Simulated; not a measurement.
Bh12+, configuration [Rn] 5f8 7f1 (not the ground configuration). All-electron calculation, Dirac Kohn-Sham, BLYP, spin-unpolarised, spherical densities, point nucleus; open shells fill j = l - 1/2 first. Program: a radial shooting solver on a logarithmic mesh with Libxc functionals.

Normalised radial functions P(r) = r R(r) (large component), r in bohr:

| r | 6s1/2 | 5f7/2 |
|---|---|---|
| 0.0008769 | 0.1295 | 0.0000 |
| 0.001029 | 0.1397 | 0.0000 |
| 0.001198 | 0.1496 | 0.0000 |
| 0.001406 | 0.1599 | 0.0000 |
| 0.001637 | 0.1693 | 0.0000 |
| 0.001921 | 0.1785 | 0.0000 |
| 0.002236 | 0.1861 | 0.0000 |
| 0.002624 | 0.1923 | 0.0000 |
| 0.003055 | 0.1958 | 0.0000 |
| 0.003585 | 0.1960 | 0.0000 |
| 0.004207 | 0.1917 | 0.0000 |
| 0.004897 | 0.1823 | 0.0000 |
| 0.005747 | 0.1657 | 0.0000 |
| 0.00669 | 0.1424 | 0.0001 |
| 0.007851 | 0.1091 | 0.0002 |
| 0.00914 | 0.0687 | 0.0003 |
| 0.01073 | 0.0170 | 0.0005 |
| 0.01249 | -0.0395 | 0.0009 |
| 0.01465 | -0.1040 | 0.0015 |
| 0.01706 | -0.1657 | 0.0026 |
| 0.02002 | -0.2239 | 0.0046 |
| 0.0233 | -0.2645 | 0.0077 |
| 0.02735 | -0.2814 | 0.0131 |
| 0.03209 | -0.2610 | 0.0219 |
| 0.03736 | -0.2003 | 0.0352 |
| 0.04384 | -0.0918 | 0.0566 |
| 0.05104 | 0.0446 | 0.0870 |
| 0.0599 | 0.2002 | 0.1332 |
| 0.06973 | 0.3256 | 0.1939 |
| 0.08183 | 0.3906 | 0.2778 |
| 0.09526 | 0.3527 | 0.3759 |
| 0.1118 | 0.1930 | 0.4930 |
| 0.1301 | -0.0485 | 0.6047 |
| 0.1527 | -0.3234 | 0.7008 |
| 0.1792 | -0.5097 | 0.7446 |
| 0.2086 | -0.5087 | 0.7074 |
| 0.2448 | -0.2793 | 0.5597 |
| 0.285 | 0.1007 | 0.3086 |
| 0.3345 | 0.5154 | -0.0538 |
| 0.3894 | 0.7398 | -0.4470 |
| 0.457 | 0.6549 | -0.8427 |
| 0.532 | 0.2606 | -1.1314 |
| 0.6243 | -0.3423 | -1.2869 |
| 0.7268 | -0.8823 | -1.2767 |
| 0.8529 | -1.2203 | -1.1239 |
| 0.9929 | -1.2496 | -0.8932 |
| 1.165 | -1.0287 | -0.6230 |
| 1.367 | -0.6900 | -0.3804 |
| 1.592 | -0.3898 | -0.2070 |
| 1.868 | -0.1724 | -0.0922 |
| 2.175 | -0.0632 | -0.0354 |
| 2.552 | -0.0166 | -0.0102 |
| 2.971 | -0.0035 | -0.0025 |
| 3.486 | -0.0005 | -0.0004 |
| 4.059 | 0.0000 | 0.0000 |
| 4.763 | 0.0000 | 0.0000 |
| 5.545 | 0.0000 | 0.0000 |
| 6.507 | 0.0000 | 0.0000 |
| 7.575 | 0.0000 | 0.0000 |
| 8.89 | 0.0000 | 0.0000 |

6s1/2: eigenvalue -307.57 eV, 5 radial nodes at r = 0.0112, 0.0487, 0.127, 0.275, 0.572 bohr, <r> = 0.969 bohr, 90 % of the charge inside 1.35 bohr. 5f7/2: eigenvalue -258.38 eV, 1 radial node at r = 0.327 bohr, <r> = 0.749 bohr, 90 % of the charge inside 1.11 bohr.

The run behind this needed 0.22 s of wall time on one thread (processor not recorded).
